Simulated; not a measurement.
Species: the bromine ion Br3+. Configuration: [Ar] 3d10 4s2 4p2.

All-electron calculation, Dirac Kohn-Sham, PBE, spin-unpolarised, spherical densities, point nucleus; open shells fill j = l - 1/2 first. Program: a radial shooting solver on a logarithmic mesh with Libxc functionals.

Energy parts (hartree):
total: -2604.07951
kinetic: 2670.51642
electron-nucleus: -6245.58562
Hartree: 1062.07386
exchange-correlation: -91.08417

Orbitals (lengths in bohr, moments of r in powers of bohr):
| orbital | occ. | eigenvalue (hartree) | <r^4> | <r^2> | <1/r> |
|---|---|---|---|---|---|
| 1s1/2 | 2 | -490.6979 | 0.00001560 | 0.002461 | 35.66 |
| 2s1/2 | 2 | -65.07778 | 0.003099 | 0.04230 | 7.956 |
| 2p1/2 | 2 | -58.74559 | 0.002133 | 0.03251 | 7.923 |
| 2p3/2 | 4 | -56.99951 | 0.002307 | 0.03396 | 7.663 |
| 3s1/2 | 2 | -10.14970 | 0.1938 | 0.3493 | 2.607 |
| 3p1/2 | 2 | -7.94711 | 0.2229 | 0.3628 | 2.490 |
| 3p3/2 | 4 | -7.69555 | 0.2397 | 0.3764 | 2.427 |
| 3d3/2 | 4 | -3.87529 | 0.3854 | 0.4235 | 2.168 |
| 3d5/2 | 6 | -3.83519 | 0.3956 | 0.4292 | 2.152 |
| 4s1/2 | 2 | -1.98677 | 11.13 | 2.712 | 0.8601 |
| 4p1/2 | 2 | -1.47956 | 18.93 | 3.488 | 0.7515 |
| 4p3/2 | 0 | -1.45276 | 20.05 | 3.592 | 0.7385 |
| 4d3/2 | 0 | -0.76765 | 82.27 | 7.138 | 0.5176 |
| 4d5/2 | 0 | -0.76514 | 83.34 | 7.188 | 0.5158 |
| 5s1/2 | 0 | -0.71055 | 263.2 | 13.68 | 0.3783 |

The highest occupied level is 4p1/2 at -40.261 eV. Summed over all electrons, <r^2> = 19.89 bohr^2, which gives a Langevin (diamagnetic) susceptibility term of -15.8 x 10^-6 cm^3/mol. For comparison, the ionisation energy in NIST's Atomic Spectra Database is 47.78 eV (measured). In exact Kohn-Sham theory the highest level is minus the ionisation energy, but local and semilocal functionals leave it too shallow, through self-interaction and a potential that decays too fast; potentials with the right tail come closer. The density falls to 0.001 e/bohr^3 at r = 3.28 bohr.

Beside tabulated values, note that spin-unpolarised runs miss the spin-polarisation part of the exchange energy of open shells.

The calculation behind this took 0.11 s of wall time on one thread (processor not recorded).
